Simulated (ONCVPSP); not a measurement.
**Before and after: ONCV potential for Np**

ONCVPSP 4.0.1 input, shortened (lines: element, Z, core and valence counts, functional; n l f; lmax; l rc ep ncon nbas qcut; lloc lpopt rc5 dvloc0; l nproj debl; icmod fcfact rcfact), PBEsol, fully relativistic:

```
  Np 93.00   13    6  -116133      upf
    1    0    2.00
    2    0    2.00
    2    1    6.00
    3    0    2.00
    3    1    6.00
    3    2   10.00
    4    0    2.00
    4    1    6.00
    4    2   10.00
    4    3   14.00
    5    0    2.00
    5    1    6.00
    5    2   10.00
    5    3    4.00
    6    0    2.00
    6    1    6.00
    6    2    1.00
    7    0    1.75
    7    1    0.25
    3
    0    2.60    0.00    4    8    3.70
    1    2.95    0.00    3    6    4.50
    2    4.00    0.00    4    8    4.30
    3    1.50    0.00    4    8   12.90
    4    5    0.95   -1.00
    0    2    1.30
    1    2    0.90
    2    3    2.70
    3    3    1.50
    3    4.50    1.35
```

Open shells are filled in proportion to 2j + 1.

All-electron outer shells of the reference configuration (PBEsol, scalar-relativistic, ld1.x):

```tsv
shell	level (eV)	outermost node (bohr)	outermost maximum (bohr)
5p	-217.65	0.40	0.69
5d	-104.98	0.42	0.78
6s	-50.39	0.76	1.32
6p	-24.39	0.87	1.58
5f	-4.66	0.43	1.02
7s	-4.58	1.71	3.38
6d	-2.58	1.05	2.35
7p	-1.30	2.17	4.85
```

Change: local potential polynomial inside 0.95 bohr (lpopt 5, dvloc0 7.5 Ha).

Cutoffs: the cutoffs (Ha) at which the residual kinetic energy of the hardest occupied pseudo-wave falls to 1 and 0.1 mHa per electron; they do not see the model core or the augmentation charge, which bear on the density cutoff. Errors are all-electron minus pseudo energies relative to the spin-unpolarised reference configuration.

Question: What does the change do?

Answer: The potential gets neither clearly harder nor softer (55 Ha and 63 Ha → 55 Ha and 63 Ha); both files keep a bound ghost (p, s); the lowest positive-energy flag moves from d5/2 at 36.1 eV to d5/2 at 118.7 eV; the errors of the 4 common tests hardly move; the range in which the d5/2 phases agree widens (upper end 0.5 → 4.3); the range in which the d3/2 phases agree widens (upper end 1.9 → 4.8).

```csv
quantity,base,changed
"cutoff, loose",55 Ha,55 Ha
"cutoff, tight",63 Ha,63 Ha
bound ghosts,"s, p3/2, p1/2","s, p3/2, p1/2"
GHOST(+) flags under 300 eV,"d5/2 at 36.1 eV, d3/2 at 52.4 eV","d5/2 at 118.7 eV, d3/2 at 135.0 eV"
"error for 5f4 6s2 6p6 6d1 7s2 7p0, meV [ΔE -0.80 eV]",-0.1,-0.1
"error for 5f4 6s2 6p6 6d1 7s1 7p0, meV [ΔE 6.07 eV]",-0.5,-0.6
"error for 5f4 6s2 6p6 6d1 7s0 7p0, meV [ΔE 18.31 eV]",-5.8,-6.4
"error for 5f4 6s2 6p6 6d1 7s0 7p2, meV [ΔE 5.88 eV]",-4.8,-5.2
s: phases at 2.65 bohr within 0.05 rad from the reference energy up to (Ha; the scan ends near 5),1.4,2.2
p3/2: phases at 3.00 bohr within 0.05 rad from the reference energy up to (Ha; the scan ends near 5),2.6,2.9
p1/2: phases at 3.00 bohr within 0.05 rad from the reference energy up to (Ha; the scan ends near 5),2.6,2.8
d5/2: phases at 4.07 bohr within 0.05 rad from the reference energy up to (Ha; the scan ends near 5),0.5,4.3
d3/2: phases at 4.07 bohr within 0.05 rad from the reference energy up to (Ha; the scan ends near 5),1.9,4.8
f7/2: phases at 1.53 bohr within 0.05 rad from the reference energy up to (Ha; the scan ends near 5),to the end of the scan,to the end of the scan
f5/2: phases at 1.53 bohr within 0.05 rad from the reference energy up to (Ha; the scan ends near 5),to the end of the scan,to the end of the scan
"rms error of d²Exc/dni dnj with the model core, mHa",2.80,2.80
```

 A true bound ghost makes a file unfit for plane-wave use even where its test errors are small: the radial tests pick states by their node count and pass the ghost by.

The phases are scanned on a grid, which can step over a narrow ghost, so a range of agreement may be shorter than given.

Run times: of two timed runs behind this, the shorter needed 28 s of wall time and the longer 36 s, on one thread (processor not recorded).
